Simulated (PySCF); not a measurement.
An unknown gives this computed stick spectrum. Level of theory: TDDFT CAM-B3LYP/def2-SVPD, vertical, gas phase, core orbitals frozen in the response in PySCF. Geometries: PBE0-D3(BJ)/def2-SVP, one conformer each.

```tsv
state	E (eV)	f
S1	7.28	0.021
S2	7.34	0.0073
S3	7.45	0.0035
S4	7.64	0.022
S5	7.86	0.027
S6	7.91	0.018
```

Orbital energies (eV): HOMO-3 -11.42, HOMO-2 -11.15, HOMO-1 -9.08, HOMO -8.97, LUMO 1.12, LUMO+1 1.43, LUMO+2 1.82.

Question: Which candidate is it?
A. `C=CP(C)C#CC`
B. `C(=C\C)/C=C`
C. `CC[PH](CC)=O`

Answer: C. Its S1, at 7.28 eV, is the highest among the candidates; the nearest of the others has S1 at 5.79 eV. S1 is HOMO→LUMO+1 (47%), HOMO→LUMO+3 (23%), HOMO→LUMO+5 (11%). Löwdin shares by element: HOMO oxygen 60%, carbon 17% or more, phosphorus 14%; LUMO carbon 35% or more, hydrogen 19% or more (atoms not listed hold the other 46%). At the same level the other candidates give, for their lowest levels:
- `C=C/C=C/C`: 5.79 eV (f 0.832); 6.54 eV (f 0.002); 6.66 eV (f 0.001); 6.94 eV (f 0.015); 7.21 eV (f 0.001); T1 3.14 eV; HOMO -7.69, LUMO 0.43 eV
- `C=CP(C)C#CC`: 5.19 eV (f 0.015); 5.57 eV (f 0.125); 5.84 eV (f 0.087); 6.27 eV (f 0.009); 6.40 eV (f 0.021); T1 4.02 eV; HOMO -7.47, LUMO 0.93 eV

The values belong to the conformer `[CH3:1][CH2:2][PH:3](=[O:4])[CH2:5][CH3:6]`: C1–C2–P3–O4 -175°, C2–P3–C5–C6 175°.
Triplets come from the Tamm–Dancoff approximation.

Timing: 3 timed runs behind this (TDDFT CAM-B3LYP/def2-SVPD; inputs of 13 to 17 atoms) took 34 s to 2.4 min of wall time each, on one thread of Arm Neoverse V2 (where recorded). Some hosts were shared with other jobs, which can slow a run.
